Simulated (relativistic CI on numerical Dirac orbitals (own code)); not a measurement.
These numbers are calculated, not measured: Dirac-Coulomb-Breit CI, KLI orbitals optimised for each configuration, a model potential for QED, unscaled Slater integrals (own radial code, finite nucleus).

The strongest absorption lines from the ground level of an ion, among the configurations computed and to levels below about 4830 eV (vacuum wavelength in nm, gf): 0.25645 (0.29), 0.25688 (1.4), 0.25714 (0.89), 0.27732 (0.94), 0.27741 (0.7), 0.27787 (0.48), 1.2041 (1.9), 1.2574 (1.3).

Question: Which ion is it?
A. Bh⁸⁴⁺
B. Bh⁸²⁺
C. Fl⁸⁹⁺
D. Bh⁸⁰⁺

Answer: B. Bh⁸²⁺ has 25 electrons and the ground level 3s2.3p6.3d7 4F_9/2; the strongest line goes to 3s2.3p5.3d8 2F°_7/2. The pattern of lines fixes the number of electrons, and along that sequence the line energies rise steadily with the charge (about as its square where n changes within one kind of shell, about linearly where n is kept but much faster in heavy ions where fine structure, which grows about as Z⁴, sets the gap, and irregularly where shells cross), which fixes Z. Configurations outside the model, such as inner-shell arrays, can give stronger lines. At this charge energies of transitions that change n are usually good to better than 1 %, and those within a shell (Δn = 0) to a few per cent.

LS names give the leading component of a level, which can be under half, so a name can repeat, a term be missing and a line seem to break the LS rules.

Cost: the calculation behind this took 2.3 s of wall time on one thread (processor not recorded).
